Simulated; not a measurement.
Calculated with an electronic-structure code (gas phase, PBE0-D4/def2-TZVP geometries, no zero-point term in ΔE). CBS: MP2 limit from def2 TZ/QZ plus the TZ coupled-cluster correction, frozen cores. This one scheme is used for every species. Functionals use def2-TZVPP. B3LYP here is the variant with VWN-RPA as its local correlation; programs differ in this. HSE06 is defined as in plane-wave codes. Triplets are unrestricted, without spin–orbit coupling. def2 core potentials past Kr. For In outer-core shells are correlated without core-valence functions, which leaves a few kJ/mol of doubt a bond.

Consider the formal loss of a carbene: `C[CH](C)[InH2]` → `[CH2]` (triplet) + `C[CH2][InH2]`.

`C[CH](C)[InH2]`:

```xyz
13

C     0.531    1.382   -0.131
C     0.451   -0.119    0.112
C     0.175   -0.869   -1.185
In   -1.083   -0.582    1.592
H     1.288    1.615   -0.891
H    -0.420    1.784   -0.496
H     0.799    1.941    0.771
H     1.405   -0.464    0.523
H    -0.795   -0.595   -1.614
H     0.182   -1.956   -1.054
H     0.934   -0.632   -1.943
H    -0.762   -1.451    3.055
H    -2.704   -0.052    1.261
```

`[CH2]` (triplet):

Z-matrix (Å, degrees):
```
C
H 1 1.079
H 1 1.079 2 134.9
```

`C[CH2][InH2]`:

```xyz
10

C     0.241   -0.035    1.358
C    -0.686   -0.059    0.151
In    0.289    0.094   -1.776
H    -0.313   -0.117    2.299
H     0.823    0.889    1.406
H     0.961   -0.858    1.335
H    -1.416    0.756    0.200
H    -1.281   -0.979    0.131
H    -0.634    0.080   -3.242
H     2.016    0.229   -1.861
```

```json
{"level": "LDA (SPW92)", "ΔE (kJ/mol)": "502.2", "difference from CCSD(T)/CBS": "71.1"}
{"level": "revPBE-D4", "ΔE (kJ/mol)": "422.9", "difference from CCSD(T)/CBS": "-8.2"}
{"level": "BLYP-D4", "ΔE (kJ/mol)": "420.7", "difference from CCSD(T)/CBS": "-10.4"}
{"level": "r2SCAN-D4", "ΔE (kJ/mol)": "404.9", "difference from CCSD(T)/CBS": "-26.2"}
{"level": "B97M-V", "ΔE (kJ/mol)": "427.2", "difference from CCSD(T)/CBS": "-3.9"}
{"level": "PBE0-D4", "ΔE (kJ/mol)": "424.8", "difference from CCSD(T)/CBS": "-6.3"}
{"level": "B3LYP-D4", "ΔE (kJ/mol)": "419.8", "difference from CCSD(T)/CBS": "-11.3"}
{"level": "r2SCANh-D4", "ΔE (kJ/mol)": "402.9", "difference from CCSD(T)/CBS": "-28.2"}
{"level": "r2SCAN0-D4", "ΔE (kJ/mol)": "400.3", "difference from CCSD(T)/CBS": "-30.8"}
{"level": "HSE06-D4", "ΔE (kJ/mol)": "425.1", "difference from CCSD(T)/CBS": "-6.0"}
{"level": "BHLYP-D4", "ΔE (kJ/mol)": "407.5", "difference from CCSD(T)/CBS": "-23.6"}
{"level": "CAM-B3LYP-D4", "ΔE (kJ/mol)": "422.9", "difference from CCSD(T)/CBS": "-8.2"}
{"level": "ωB97X-V", "ΔE (kJ/mol)": "436.9", "difference from CCSD(T)/CBS": "5.8"}
{"level": "ωB97M-V", "ΔE (kJ/mol)": "429.1", "difference from CCSD(T)/CBS": "-2.0"}
{"level": "B2PLYP", "ΔE (kJ/mol)": "416.5", "difference from CCSD(T)/CBS": "-14.6"}
{"level": "PBE-QIDH", "ΔE (kJ/mol)": "423.7", "difference from CCSD(T)/CBS": "-7.4"}
{"level": "revPBE", "ΔE (kJ/mol)": "399.7", "difference from CCSD(T)/CBS": "-31.4"}
{"level": "BLYP", "ΔE (kJ/mol)": "403.5", "difference from CCSD(T)/CBS": "-27.6"}
{"level": "r2SCAN", "ΔE (kJ/mol)": "402.8", "difference from CCSD(T)/CBS": "-28.3"}
{"level": "PBE0", "ΔE (kJ/mol)": "418.0", "difference from CCSD(T)/CBS": "-13.1"}
{"level": "r2SCANh", "ΔE (kJ/mol)": "400.7", "difference from CCSD(T)/CBS": "-30.4"}
{"level": "HSE06", "ΔE (kJ/mol)": "418.7", "difference from CCSD(T)/CBS": "-12.4"}
{"level": "BHLYP", "ΔE (kJ/mol)": "397.6", "difference from CCSD(T)/CBS": "-33.5"}
{"level": "CAM-B3LYP", "ΔE (kJ/mol)": "415.9", "difference from CCSD(T)/CBS": "-15.2"}
{"level": "LC-ωPBE", "ΔE (kJ/mol)": "412.7", "difference from CCSD(T)/CBS": "-18.4"}
{"level": "RPA@PBE/def2-TZVPP", "ΔE (kJ/mol)": "412.6", "difference from CCSD(T)/CBS": "-18.5"}
{"level": "HF/def2-SVP", "ΔE (kJ/mol)": "282.0", "difference from CCSD(T)/CBS": "-149.1"}
{"level": "MP2/def2-SVP", "ΔE (kJ/mol)": "423.0", "difference from CCSD(T)/CBS": "-8.1"}
{"level": "CCSD/def2-SVP", "ΔE (kJ/mol)": "404.1", "difference from CCSD(T)/CBS": "-27.0"}
{"level": "CCSD(T)/def2-SVP", "ΔE (kJ/mol)": "413.4", "difference from CCSD(T)/CBS": "-17.7"}
{"level": "HF/def2-TZVPP", "ΔE (kJ/mol)": "274.2", "difference from CCSD(T)/CBS": "-156.9"}
{"level": "MP2/def2-TZVPP", "ΔE (kJ/mol)": "432.6", "difference from CCSD(T)/CBS": "1.5"}
{"level": "SCS-MP2/def2-TZVPP", "ΔE (kJ/mol)": "431.6", "difference from CCSD(T)/CBS": "0.5"}
{"level": "CCSD/def2-TZVPP", "ΔE (kJ/mol)": "405.9", "difference from CCSD(T)/CBS": "-25.2"}
{"level": "CCSD(T)/def2-TZVPP", "ΔE (kJ/mol)": "418.1", "difference from CCSD(T)/CBS": "-13.0"}
{"level": "HF/def2-QZVPP", "ΔE (kJ/mol)": "274.3", "difference from CCSD(T)/CBS": "-156.8"}
{"level": "SCS-MP2/def2-QZVPP", "ΔE (kJ/mol)": "440.2", "difference from CCSD(T)/CBS": "9.1"}
{"level": "HF/CBS(def2)", "ΔE (kJ/mol)": "274.3", "difference from CCSD(T)/CBS": "-156.8"}
{"level": "MP2/CBS(def2)", "ΔE (kJ/mol)": "445.6", "difference from CCSD(T)/CBS": "14.5"}
{"level": "CCSD/CBS(def2)", "ΔE (kJ/mol)": "418.8", "difference from CCSD(T)/CBS": "-12.3"}
{"level": "CCSD(T)/CBS", "ΔE (kJ/mol)": "431.1", "difference from CCSD(T)/CBS": "0"}
```

Largest T1 diagnostic among the species: 0.012.

In def2-TZVPP, CCSD(T) changes the Hartree–Fock value by +143.9 kJ/mol (the triples alone add +12.3 kJ/mol) and MP2 changes it by +158.4 kJ/mol. From r2SCAN to r2SCAN0 (25 % exact exchange), in def2-TZVPP and without D4, ΔE moves by −5.0 kJ/mol.

CCSD(T)/CBS has its own doubt, a few kJ/mol and more with outer-core shells, so smaller differences from it don't rank the levels.

Wall-clock times of runs on species here (3 to 13 atoms): revPBE-D4/def2-TZVPP single point (3 runs), 0.46 to 4.9 s each; PBE0-D4/def2-TZVPP single point (3 runs), 0.5 to 7 s each; CCSD(T)/def2-SVP single point (3 runs), 0.46 to 16 s each; r2SCANh-D4/def2-TZVPP single point (3 runs), 0.81 to 14 s each; wB97M-V/def2-TZVPP single point (3 runs), 1.6 to 24 s each; PBE0-D4/def2-TZVP vibrational analysis (3 runs), 1.9 s to 10 min each. They ran on 2 to 4 threads of AMD EPYC 7R13 (where recorded). Some hosts were shared, so the times are rough. The program was a development build.
